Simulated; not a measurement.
Nudged elastic band run: BF2H6NO

Input file:

```yaml
crystal:
  periodic: [false, false, false]
  atoms:
    - { symbol: B, position_ang: [-0.342111, -1.054324, -0.483007] }
    - { symbol: H, position_ang: [0.650265, -1.218475, -1.185686] }
    - { symbol: F, position_ang: [-1.471551, -1.711547, -0.903533] }
    - { symbol: F, position_ang: [-0.099639, -1.26148, 0.889129] }
    - { symbol: H, position_ang: [0.011693, 1.042478, 0.004828] }
    - { symbol: "N", position_ang: [-0.704763, 0.540149, -0.558637] }
    - { symbol: H, position_ang: [2.145574, 0.88676, 1.046437] }
    - { symbol: O, position_ang: [1.238669, 1.040382, 1.334178] }
    - { symbol: H, position_ang: [-0.707059, 0.88159, -1.518754] }
    - { symbol: H, position_ang: [-1.627315, 0.709842, -0.152998] }
    - { symbol: H, position_ang: [0.906237, 0.144623, 1.527945] }
basis:
  gaussian: { orbitals: def2-SVP }
hamiltonian:
  xc: pbe0
  dispersion: d4
neb:
  order_check: false
  images: 5
  f_tol: 0.05
  max_iterations: 60
  final_atoms:
    - { symbol: B, position_ang: [-1.0366512, -0.68125447, -0.20759254] }
    - { symbol: H, position_ang: [3.28405945, -1.02777472, -0.45961613] }
    - { symbol: F, position_ang: [-0.3543472, -1.4097311, -1.07602739] }
    - { symbol: F, position_ang: [-1.19340117, -1.14852242, 1.0299919] }
    - { symbol: H, position_ang: [0.30291127, 1.21278624, 0.4449304] }
    - { symbol: "N", position_ang: [-1.62206779, 0.54190091, -0.57528096] }
    - { symbol: H, position_ang: [2.73659339, -0.57845891, -0.17404794] }
    - { symbol: O, position_ang: [1.06744086, 0.79441681, 0.86035315] }
    - { symbol: H, position_ang: [-1.59998407, 0.86876162, -1.53170807] }
    - { symbol: H, position_ang: [-2.29167101, 1.01175035, 0.01855042] }
    - { symbol: H, position_ang: [0.70711747, 0.41612369, 1.67034916] }
  initial_path:
    images:
      - { positions_ang: [[-0.342111, -1.054324, -0.483007], [0.650265, -1.218475, -1.185686], [-1.471551, -1.711547, -0.903533], [-0.099639, -1.26148, 0.889129], [0.011693, 1.042478, 0.004828], [-0.704763, 0.540149, -0.558637], [2.145574, 0.88676, 1.046437], [1.238669, 1.040382, 1.334178], [-0.707059, 0.88159, -1.518754], [-1.627315, 0.709842, -0.152998], [0.906237, 0.144623, 1.527945]] }
      - { positions_ang: [[-0.36330431, -1.07743546, -0.44858025], [0.78876891, -1.1339011, -0.8117293], [-1.17526947, -1.68563266, -1.13400453], [-0.39675303, -1.42372235, 0.80718097], [0.08905003, 1.06858299, 0.07785357], [-0.75608355, 0.56658699, -0.48859766], [1.90622241, 0.55031785, 0.7968406], [1.30283848, 1.05737365, 1.12157159], [-0.7939033, 0.90402443, -1.44464675], [-1.65604527, 0.72646739, -0.04528813], [1.05447911, 0.44733627, 1.56930188]] }
      - { positions_ang: [[-0.38449762, -1.10054692, -0.41415349], [0.92727282, -1.04932719, -0.4377726], [-0.87898794, -1.65971832, -1.36447606], [-0.69386707, -1.5859647, 0.72523293], [0.16640705, 1.09468797, 0.15087914], [-0.80740411, 0.59302499, -0.41855831], [1.66687082, 0.21387571, 0.54724419], [1.36700796, 1.07436529, 0.90896518], [-0.8807476, 0.92645886, -1.37053949], [-1.68477554, 0.74309278, 0.06242173], [1.20272121, 0.75004954, 1.61065877]] }
      - { positions_ang: [[-0.40569093, -1.12365838, -0.37972674], [1.06577673, -0.96475329, -0.0638159], [-0.5827064, -1.63380398, -1.59494759], [-0.9909811, -1.74820705, 0.6432849], [0.24376408, 1.12079296, 0.22390472], [-0.85872466, 0.61946298, -0.34851897], [1.42751922, -0.12256644, 0.29764779], [1.43117745, 1.09135694, 0.69635878], [-0.9675919, 0.94889329, -1.29643224], [-1.71350581, 0.75971817, 0.1701316], [1.35096332, 1.05276281, 1.65201565]] }
      - { positions_ang: [[-0.61601102, -0.97619041, -0.32234867], [1.80520431, -0.98576043, -0.19574931], [-0.50658667, -1.55911302, -1.42197419], [-1.05845446, -1.54831217, 0.77218723], [0.26347981, 1.15145738, 0.29757994], [-1.11317237, 0.59360896, -0.4241063], [1.86387728, -0.27453059, 0.14041588], [1.30993192, 0.9923769, 0.75102357], [-1.17838929, 0.92218273, -1.37485751], [-1.90622754, 0.84372889, 0.11960454], [1.13634803, 0.84054977, 1.65812682]] }
      - { positions_ang: [[-0.82633111, -0.82872244, -0.26497061], [2.54463188, -1.00676758, -0.32768272], [-0.43046693, -1.48442206, -1.24900079], [-1.12592781, -1.3484173, 0.90108957], [0.28319554, 1.18212181, 0.37125517], [-1.36762008, 0.56775493, -0.49969363], [2.30023533, -0.42649475, -0.01681603], [1.18868639, 0.89339686, 0.80568836], [-1.38918668, 0.89547218, -1.45328279], [-2.09894928, 0.92773962, 0.06907748], [0.92173275, 0.62833673, 1.66423799]] }
      - { positions_ang: [[-1.0366512, -0.68125447, -0.20759254], [3.28405945, -1.02777472, -0.45961613], [-0.3543472, -1.4097311, -1.07602739], [-1.19340117, -1.14852242, 1.0299919], [0.30291127, 1.21278624, 0.4449304], [-1.62206779, 0.54190091, -0.57528096], [2.73659339, -0.57845891, -0.17404794], [1.06744086, 0.79441681, 0.86035315], [-1.59998407, 0.86876162, -1.53170807], [-2.29167101, 1.01175035, 0.01855042], [0.70711747, 0.41612369, 1.67034916]] }
```

Launched with:

```bash
$ dft run input.yaml --threads 2 --pin off --max-ram 3072MiB --backend cpu --events-out ev --progress --plain --runs-dir out
```

Output, in part (warnings, iteration lines, the closing report on the highest movable image, with atoms numbered from 0):

```
NEB end point (image 0): max|allowed force component| = 1.132e-2 eV/Å (the criterion of neb.relax_end_points is 1.000e-2)
NEB end point (image 6): max|allowed force component| = 2.873e-2 eV/Å (the criterion of neb.relax_end_points is 1.000e-2)
NEB iter   1: max|band force component| = 1.639e1 eV/Å  barrier→ = 3.0526 eV  barrier← = 2.6853 eV  Δτ_max = 0.2000 Å  (180 SCF iters)
NEB iter   2: max|band force component| = 3.337e0 eV/Å  barrier→ = 1.7695 eV  barrier← = 1.4023 eV  Δτ_max = 0.2000 Å  (150 SCF iters)
NEB iter   3: max|band force component| = 8.683e0 eV/Å  barrier→ = 2.2370 eV  barrier← = 1.8698 eV  Δτ_max = 0.1002 Å  (152 SCF iters)
NEB iter   4: max|band force component| = 1.249e0 eV/Å  barrier→ = 2.0197 eV  barrier← = 1.6525 eV  Δτ_max = 0.1842 Å  (141 SCF iters)
NEB iter   5: max|band force component| = 1.097e0 eV/Å  barrier→ = 1.5972 eV  barrier← = 1.2300 eV  Δτ_max = 0.2000 Å  (141 SCF iters)
NEB iter   6: max|band force component| = 2.383e0 eV/Å  barrier→ = 1.5372 eV  barrier← = 1.1700 eV  Δτ_max = 0.1003 Å  (144 SCF iters)
NEB iter   7: max|band force component| = 6.500e-1 eV/Å  barrier→ = 1.2902 eV  barrier← = 0.9229 eV  Δτ_max = 0.1387 Å  (145 SCF iters)
NEB iter   8: max|band force component| = 5.005e-1 eV/Å  barrier→ = 1.1604 eV  barrier← = 0.7932 eV  Δτ_max = 0.1980 Å  (145 SCF iters)
NEB iter   9: max|band force component| = 2.144e0 eV/Å  barrier→ = 1.1126 eV  barrier← = 0.7453 eV  Δτ_max = 0.1024 Å  (143 SCF iters)
NEB iter  10: max|band force component| = 5.550e-1 eV/Å  barrier→ = 1.0084 eV  barrier← = 0.6412 eV  Δτ_max = 0.1194 Å  (145 SCF iters)
NEB iter  11: max|band force component| = 5.876e-1 eV/Å  barrier→ = 1.0005 eV  barrier← = 0.6333 eV  CI = image 3  Δτ_max = 0.2000 Å  (141 SCF iters)
NEB iter  12: max|band force component| = 7.989e-1 eV/Å  barrier→ = 1.0867 eV  barrier← = 0.7194 eV  CI = image 3  Δτ_max = 0.1296 Å  (146 SCF iters)
NEB iter  13: max|band force component| = 9.241e-1 eV/Å  barrier→ = 1.3212 eV  barrier← = 0.9540 eV  CI = image 3  Δτ_max = 0.1972 Å  (148 SCF iters)
NEB iter  14: max|band force component| = 7.493e-1 eV/Å  barrier→ = 1.3699 eV  barrier← = 1.0027 eV  CI = image 3  Δτ_max = 0.0384 Å  (145 SCF iters)
NEB iter  15: max|band force component| = 4.465e-1 eV/Å  barrier→ = 1.3517 eV  barrier← = 0.9845 eV  CI = image 3  Δτ_max = 0.0553 Å  (140 SCF iters)
NEB iter  16: max|band force component| = 4.132e-1 eV/Å  barrier→ = 1.3445 eV  barrier← = 0.9773 eV  CI = image 3  Δτ_max = 0.0268 Å  (142 SCF iters)
NEB iter  17: max|band force component| = 1.781e-1 eV/Å  barrier→ = 1.3379 eV  barrier← = 0.9707 eV  CI = image 3  Δτ_max = 0.0269 Å  (142 SCF iters)
NEB iter  18: max|band force component| = 1.120e-1 eV/Å  barrier→ = 1.3364 eV  barrier← = 0.9692 eV  CI = image 3  Δτ_max = 0.0242 Å  (153 SCF iters)
NEB iter  19: max|band force component| = 7.397e-2 eV/Å  barrier→ = 1.3344 eV  barrier← = 0.9672 eV  CI = image 3  Δτ_max = 0.0598 Å  (144 SCF iters)
NEB iter  20: max|band force component| = 1.013e-1 eV/Å  barrier→ = 1.3319 eV  barrier← = 0.9647 eV  CI = image 3  Δτ_max = 0.0299 Å  (150 SCF iters)
NEB iter  21: max|band force component| = 7.297e-2 eV/Å  barrier→ = 1.3302 eV  barrier← = 0.9630 eV  CI = image 3  Δτ_max = 0.0299 Å  (142 SCF iters)
NEB iter  22: max|band force component| = 4.059e-2 eV/Å  barrier→ = 1.3285 eV  barrier← = 0.9612 eV  CI = image 3  Δτ_max = 0.0299 Å  (142 SCF iters)
NEB iter  23: max|band force component| = 6.713e-2 eV/Å  barrier→ = 1.3267 eV  barrier← = 0.9594 eV  CI = image 3  Δτ_max = 0.0299 Å  (30 SCF iters)
NEB iter  24: max|band force component| = 3.721e-2 eV/Å  barrier→ = 1.3248 eV  barrier← = 0.9576 eV  CI = image 3  Δτ_max = 0.0533 Å  (142 SCF iters)
NEB iter  25: max|band force component| = 1.273e-1 eV/Å  barrier→ = 1.3218 eV  barrier← = 0.9545 eV  CI = image 3  Δτ_max = 0.0598 Å  (29 SCF iters)
NEB iter  26: max|band force component| = 6.943e-2 eV/Å  barrier→ = 1.3192 eV  barrier← = 0.9520 eV  CI = image 3  Δτ_max = 0.0597 Å  (139 SCF iters)
NEB iter  27: max|band force component| = 5.947e-2 eV/Å  barrier→ = 1.3158 eV  barrier← = 0.9486 eV  CI = image 3  Δτ_max = 0.0598 Å  (148 SCF iters)
NEB iter  28: max|band force component| = 6.044e-2 eV/Å  barrier→ = 1.3136 eV  barrier← = 0.9464 eV  CI = image 3  Δτ_max = 0.0597 Å  (149 SCF iters)
NEB iter  29: max|band force component| = 5.685e-2 eV/Å  barrier→ = 1.3115 eV  barrier← = 0.9442 eV  CI = image 3  Δτ_max = 0.0299 Å  (149 SCF iters)
NEB iter  30: max|band force component| = 5.219e-2 eV/Å  barrier→ = 1.3099 eV  barrier← = 0.9427 eV  CI = image 3  Δτ_max = 0.0299 Å  (151 SCF iters)
NEB iter  31: max|band force component| = 8.035e-2 eV/Å  barrier→ = 1.3085 eV  barrier← = 0.9413 eV  CI = image 3  Δτ_max = 0.0150 Å  (152 SCF iters)
NEB iter  32: max|band force component| = 7.006e-2 eV/Å  barrier→ = 1.3078 eV  barrier← = 0.9406 eV  CI = image 3  Δτ_max = 0.0150 Å  (135 SCF iters)
NEB iter  33: max|band force component| = 3.983e-2 eV/Å  barrier→ = 1.3071 eV  barrier← = 0.9399 eV  CI = image 3  Δτ_max = 0.0000 Å  (279 SCF iters)
Total energy: -9730.40481315 eV, -357.5857813781 hartree
Atom 0 at    -0.388897    -0.909153    -0.346192 Å, force     0.008890     0.040263    -0.037497 eV/Å
Atom 1 at     1.042277    -0.911036    -0.336677 Å, force     0.001007    -0.001539    -0.011172 eV/Å
Atom 2 at    -0.597822    -1.634280    -1.476304 Å, force    -0.004343    -0.019240     0.018416 eV/Å
Atom 3 at    -0.738015    -1.507985     0.825919 Å, force    -0.001120    -0.004920     0.014910 eV/Å
Atom 4 at     0.357092     1.123050     0.349640 Å, force     0.032463     0.000191     0.026190 eV/Å
Atom 5 at    -0.835055     0.544778    -0.389365 Å, force    -0.013914    -0.019823     0.010272 eV/Å
Atom 6 at     1.268947    -0.134508     0.177390 Å, force    -0.004875     0.002962     0.012710 eV/Å
Atom 7 at     1.341265     1.025940     0.748879 Å, force    -0.016373     0.009944    -0.025042 eV/Å
Atom 8 at    -0.956847     0.883273    -1.342439 Å, force     0.010803     0.007812     0.001205 eV/Å
Atom 9 at    -1.727177     0.650323     0.092745 Å, force    -0.005934    -0.002588    -0.009692 eV/Å
Atom 10 at     1.234231     0.869596     1.696305 Å, force    -0.006604    -0.013062    -0.000300 eV/Å
Dipole moment:    -0.055439     0.659127     0.274226 e Å
```

It converged. The band force fell under the threshold earlier too, but the program's further tests of the path sent the band on. A vibrational analysis at the climbing image gives one clearly imaginary mode, 867i cm⁻¹: a first-order saddle point. The orbitals stay closed-shell, which can raise the energy where a bond breaks towards radicals; this wasn't checked here.

Final band (atoms are numbered from 1 in the order of the input):

| image | path coordinate (Å) | energy (eV) | B1–H2 (Å) | H5–N6 (Å) | H7–O8 (Å) |
| --- | --- | --- | --- | --- | --- |
| 0 | 0.00 | 0.00 | 1.23 | 1.04 | 0.96 |
| 1 | 0.98 | 0.06 | 1.23 | 1.04 | 0.97 |
| 2 | 1.97 | 0.12 | 1.24 | 1.04 | 0.98 |
| 3 | 2.95 | 1.31 | 1.43 | 1.52 | 1.30 |
| 4 | 4.23 | 0.46 | 2.54 | 2.05 | 2.20 |
| 5 | 5.50 | 0.39 | 3.43 | 2.16 | 2.35 |
| 6 | 6.78 | 0.37 | 4.34 | 2.28 | 2.40 |

Run time: 6.9 min on 2 threads of Intel(R) Xeon(R) Platinum 8488C (Sapphire Rapids) (shared host), peak memory 0.23 GiB.
